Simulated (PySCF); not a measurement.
**Worked example: oscillator strength and radiative lifetime**

Al2(mu-F)2(OH)4 (Al2F2H4O4), SMILES [OH][Al]([F])[OH].[OH][Al]([F])[OH] (of the two monomers; the molecule is their bridged dimer), neutral, multiplicity 1.

Geometry optimised at PBE0-D3(BJ)/def2-SVP. The isomer is the one that the SMILES or the coordinates give; other isomers of the formula were not compared. The values are those of a single conformer.

TDA-LC-ωPBE/def2-SVPD (PySCF 2.14.0) puts the first singlet state with f over 0.02 at 8.45 eV (vertical), with the transition dipole (0.000, 0.000, -1.203) in atomic units.

**Question.** Find the oscillator strength, the wavelength and the radiative lifetime that this transition would have in vacuum if emission retraced absorption.

**Answer.** 
|μ|² = 1.4472 au, so |μ| = 3.06 D. ΔE = 8.45/27.211 = 0.3105 hartree. f = (2/3) ΔE |μ|² = 0.300 (the program prints 0.299).
λ = 1239.84/8.45 = 147 nm; ν = 68154 cm⁻¹.
Einstein's coefficient A = 0.6670 ν² f s⁻¹ (ν in cm⁻¹) = 9.3e8 s⁻¹, so τ = 1/A = 1.1 ns. This state is S4; the lower singlets have f = 0.000, 0.000, 0.000. The figure is the radiative limit of this one transition; relaxation, internal conversion, crossing to triplets and a medium change what is measured.
